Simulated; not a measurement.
Species: C6H7BO2, charge 0, multiplicity 1. SMILES: B(c1ccccc1)(O)O
Coordinates optimised at B3LYP-D3(BJ)/def2-TZVP:
```
C
C 1 1.3995
H 2 1.0855 1 120.36
C 2 1.3885 3 118.11 1 -179.45
H 4 1.0825 2 120.13 3 -0.42
C 4 1.3900 5 120.12 2 -179.94
H 6 1.0827 4 120.04 5 -0.13
C 6 1.3906 7 120.14 4 -179.92
H 8 1.0827 6 119.97 7 0.00
C 8 1.3881 9 120.02 6 -179.94
H 10 1.0821 8 119.87 9 0.08
B 1 1.5645 2 122.31 3 0.72
O 12 1.3661 1 118.59 2 -174.63
H 13 0.9635 12 112.39 1 -179.33
O 12 1.3725 13 117.36 14 0.55
H 15 0.9606 12 114.55 13 -178.15
```

Property: vertical ionisation energy (to the doublet state of charge +1; each state is the SCF solution reached for its spin; the UHF <S^2> is 0.87 for the doublet (pure: 0.75); for the singlet the Hartree-Fock reference is unstable and T1 is 0.012), in eV. Frozen core in correlated methods unless marked; unrestricted references for open shells; no spin-orbit coupling. Non-relativistic. 

```json
[
 {"level": "HF/aug-cc-pVDZ", "program": "unnamed code", "vertical ionisation energy (eV)": "[?]"},
 {"level": "SVWN5/def2-TZVPD", "program": "unnamed code", "vertical ionisation energy (eV)": "9.42"},
 {"level": "PBE/def2-TZVPD", "program": "unnamed code", "vertical ionisation energy (eV)": "9.14"},
 {"level": "r2SCAN/def2-TZVPD", "program": "unnamed code", "vertical ionisation energy (eV)": "9.14"},
 {"level": "B3LYP/def2-TZVPD", "program": "unnamed code", "vertical ionisation energy (eV)": "9.20"},
 {"level": "BHLYP/def2-TZVPD", "program": "unnamed code", "vertical ionisation energy (eV)": "9.04"},
 {"level": "wB97M-V/def2-TZVPD", "program": "unnamed code", "vertical ionisation energy (eV)": "9.26"},
 {"level": "wB97X-V/def2-TZVPD", "program": "unnamed code", "vertical ionisation energy (eV)": "9.26"},
 {"level": "B2PLYP/def2-TZVPD", "program": "unnamed code", "vertical ionisation energy (eV)": "9.27"},
 {"level": "MP2/aug-cc-pVDZ", "program": "unnamed code", "vertical ionisation energy (eV)": "[?]"},
 {"level": "RI-MP2/aug-cc-pVTZ", "program": "unnamed code", "vertical ionisation energy (eV)": "[?]"},
 {"level": "SCS-MP2/aug-cc-pVDZ", "program": "unnamed code", "vertical ionisation energy (eV)": "[?]"},
 {"level": "CCSD/aug-cc-pVDZ", "program": "unnamed code", "vertical ionisation energy (eV)": "9.20"},
 {"level": "CCSD(T)/aug-cc-pVDZ", "program": "unnamed code", "vertical ionisation energy (eV)": "9.29"}
]
```

### Question
Fill in the missing entries.

### Answer

- HF/aug-cc-pVDZ, vertical ionisation energy (eV): 7.94
- MP2/aug-cc-pVDZ, vertical ionisation energy (eV): 9.70
- RI-MP2/aug-cc-pVTZ, vertical ionisation energy (eV): 9.84
- SCS-MP2/aug-cc-pVDZ, vertical ionisation energy (eV): 9.54
